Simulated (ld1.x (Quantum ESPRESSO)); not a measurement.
## Building the TM potential for radium (Wu–Cohen, fully relativistic).

ld1.x (Quantum ESPRESSO) 7.5 input, shortened:

```
&input
   title='Ra', zed=88., rel=2, dft='WC', iswitch=3,
   config='[Rn] 6d0 7s2 7p0', rel_dist='average'
 /
 &inputp
   pseudotype=2, tm=.true., lloc=-1, rcloc=2.85,
   nlcc=.true., new_core_ps=.true.
 /
3
7S  1  0   2.00   0.00  3.50  3.50  0.0
7P  2  1   0.00   0.00  4.10  4.10  0.0
6D  3  2   0.00   0.00  4.20  4.20  0.0
 &test
   configts(1)='6d0 7s2 7p0'
 /
```

Open shells are filled in proportion to 2j + 1 (rel_dist='average').

All-electron outer shells of the reference configuration (Wu–Cohen, scalar-relativistic, ld1.x):

| shell | level (eV) | outermost node (bohr) | outermost maximum (bohr) |
| --- | --- | --- | --- |
| 6s | -35.01 | 0.86 | 1.51 |
| 6p | -16.59 | 0.98 | 1.84 |
| 7s | -3.31 | 2.00 | 4.10 |
| 6d | -1.32 | 1.22 | 3.03 |
| 7p | -0.97 | 2.56 | 5.60 |

Calculated quality:

- Cutoffs needed: 6 Ry and 8 Ry (the cutoffs (Ry, on a coarse ladder) from which the occupation-weighted sum of valence levels, in a spherical-Bessel basis at the reference potential, stays within 10 and 1 mRy of its value at 400 Ry)
- Ghost test: ghost states, extra bound levels that the all-electron valence spectrum of the same l lacks: s at -30.2 eV, p3/2 at -7.9 eV, p1/2 at -7.0 eV; a true bound ghost makes a file unfit for plane-wave use (spherical-Bessel basis up to 400 Ry, 20 bohr box)
- Configuration tests: 1 of 7 tests not solved or not reliable; not counted: 6d0 7s0 7p1 (pseudo-atom not self-consistent, printed error -171 meV)

Generation and tests took about 2.8 s on one core of a shared server CPU.
